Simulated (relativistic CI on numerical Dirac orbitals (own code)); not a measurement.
**Fm²⁺ (5f12) in a crystal field**

Calculated by Dirac-Coulomb-Breit CI, separate exchange-only KLI orbitals for each configuration, a model potential for QED, valence Slater integrals scaled by 0.85, one configuration in a parametric crystal field (own radial code).

Field parameters in Wybourne normalisation. The field is a parameter set, without covalency.

S and J are read from ⟨S²⟩ = S(S + 1) and ⟨J²⟩ = J(J + 1) of each level; they are not fictitious spins.

C2v, B20 = -800, B22 = -70, B40 = 340, B42 = -270, B44 = 70, B60 = 30, B62 = -10, B64 = -480, B66 = 850 cm⁻¹, the lowest 10 levels:

```
E (cm⁻¹)  Degeneracy     S     J
     0.0           1  0.98  6.00
     1.9           1  0.98  6.00
    42.6           1  0.98  6.00
    75.3           1  0.98  6.00
    98.8           1  0.98  5.99
     188           1  0.98  6.00
     190           1  0.98  6.00
     445           1  0.98  6.00
     450           1  0.98  6.00
     471           1  0.98  6.00
```

D4h, B20 = 1990, B40 = -400, B44 = 1500, B60 = 930, B64 = -400 cm⁻¹, the lowest 16 levels:

```csv
E (cm⁻¹),Degeneracy,Irrep,S,J
0.0,1,B2,0.98,5.97
42.9,2,E,0.98,5.97
85.1,1,A1,0.98,5.98
357,1,B1,0.98,5.99
440,2,E,0.98,5.99
679,1,A2,0.98,5.99
766,1,A1,0.98,5.99
1121,2,E,0.98,5.99
1196,1,B2,0.98,6.00
1200,1,B1,0.98,6.00
3873,1,A1,0.75,4.03
3881,2,E,0.74,4.05
3947,1,A2,0.75,4.01
3963,1,B2,0.74,4.04
4028,1,A1,0.74,4.01
4204,2,E,0.75,4.02
```

D4h, B20 = -650, B40 = 3730, B44 = 810, B60 = -130, B64 = 1400 cm⁻¹, the lowest 10 levels:

```tsv
E (cm⁻¹)	Degeneracy	Irrep	S	J
0.0	1	A1	0.98	5.96
1.8	1	A2	0.98	5.96
106	2	E	0.98	6.00
240	2	E	0.98	5.97
345	1	B2	0.98	6.00
617	1	B1	0.98	5.98
784	1	B2	0.98	5.99
949	2	E	0.98	5.97
964	1	A1	0.98	5.97
1017	1	B1	0.98	5.99
```

The next free-ion level lies 3413 cm⁻¹ above the lowest; the field splits the ground level into components whose J stays near 6 as long as their spread is small against that gap.

Levels of this model without a field, named by their leading LS term: ³H6 0, ³F4 3413, ¹D2 13085, ³H5 13093, ³H4 16647, ³F3 17650, ³P2 27343, ³P0 29159 cm⁻¹.
